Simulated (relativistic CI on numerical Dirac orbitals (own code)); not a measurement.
Lv⁶¹⁺: q coefficients and field-shift factors

Calculated at this level of theory: Dirac-Coulomb-Breit CI, KLI orbitals optimised for each configuration, derivatives by finite differences, unscaled Slater integrals, QED left out (own radial code, finite nucleus).

CI space (outside the closed core [Ar] 3d10 4p6 4d10): 4s2 4f9, 4s 4f10, 4f11, 4f10 5s, 4f9 5s2. Levels of other configurations are missing.

With x = (α/α₀)² − 1 an excitation energy changes as ω = ω₀ + qx; K = 2q/ω₀ is the relative enhancement. Terms are leading LS components, so labels can repeat. The field-shift factor is F = δν/δ⟨r²⟩ for the transition from the lowest level.

Lowest level 4s2 4f9 4I°_15/2.

```tsv
Level	ω₀ (cm⁻¹)	q (cm⁻¹)	F (GHz/fm²)
4s2 4f9 4F°_9/2	49166	5262	5.87
4s2 4f9 4G°_11/2	69425	9774	10.1
4s2 4f9 2P°_3/2	87489	7119	9.78
4s2 4f9 2D°_5/2	153475	16830	20.6
4s2 4f9 2F°_7/2	185617	32040	29.7
4s2 4f9 6H°_13/2	365225	367200	193
4s2 4f9 6H°_15/2	371883	354300	189
4s2 4f9 6F°_11/2	399983	371400	198
4s2 4f9 4F°_7/2	406649	369000	197
4s2 4f9 4K°_17/2	410952	348900	192
4s2 4f9 6F°_9/2	412062	371500	199
4s2 4f9 4M°_21/2	415717	341900	191
4s2 4f9 4L°_19/2	420040	345100	192
```

At this charge energies of transitions that change n are usually good to better than 1 %, and those within a shell (Δn = 0) to a few per cent.

(1) Which transition from the lowest level has the largest |K|?

Results:

(1) 4s2 4f9 6H°_13/2 at 365225 cm⁻¹, K = 2.01.
